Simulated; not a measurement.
Cost and error against full CI for [AlHF]+ (multiplicity 1, 24 basis functions): one start relaxed (with any descent from a saddle) and its vibrations computed at each level with the program in 6-31G; correlated levels with the program's default frozen cores. Costs are ratios of processor time on one shared machine, given to one figure, and levels within a factor of 2 count as equal; they include the program's searches for a lower electronic state, finite-difference vibrations and, for the cheapest levels, a share of start-up time; FCI started from a pre-relaxed geometry, so its cost is a lower bound. The cheapest run took about 8 core-seconds; the ratios of the correlated levels grow steeply with the size of the molecule.

End geometry at FCI (restricted):

```xyz
3

Al     0.0000     0.0000     0.0310
H      0.0000     0.0000     1.6145
F      0.0000     0.0000    -1.6455
```
Charge +1, spin multiplicity 1.

```
level         relative cost  geometry steps
------------  -------------  --------------
HF                        1               5
MP2                       1               6
B3LYP (VWN5)              2               6
CCSD(T)                   2               5
FCI                     400               3
```

Q: Which is the cheapest level within 0.010 Å (largest bond difference) and 50 cm⁻¹ (mean over modes) of FCI here?

A: CCSD(T), at 2 times the cheapest cost against 400 for FCI.

| level | relative cost | geometry steps | largest bond-length error (Å) | mean absolute wavenumber error, modes matched by rank (cm⁻¹) |
|---|---|---|---|---|
| HF | 1 | 5 | 0.031 | 97 |
| MP2 | 1 | 6 | 0.017 | 39 |
| B3LYP (VWN5) | 2 | 6 | 0.017 | 23 |
| CCSD(T) | 2 | 5 | 0.001 | 2 |
| FCI | 400 | 3 | zero by definition | zero by definition |

Full CI is exact within this basis and frozen core, and small bases are far from the limit.

FCI: Full CI is exact only within this basis and frozen core, and gives the lowest state of the symmetry of its starting determinant.
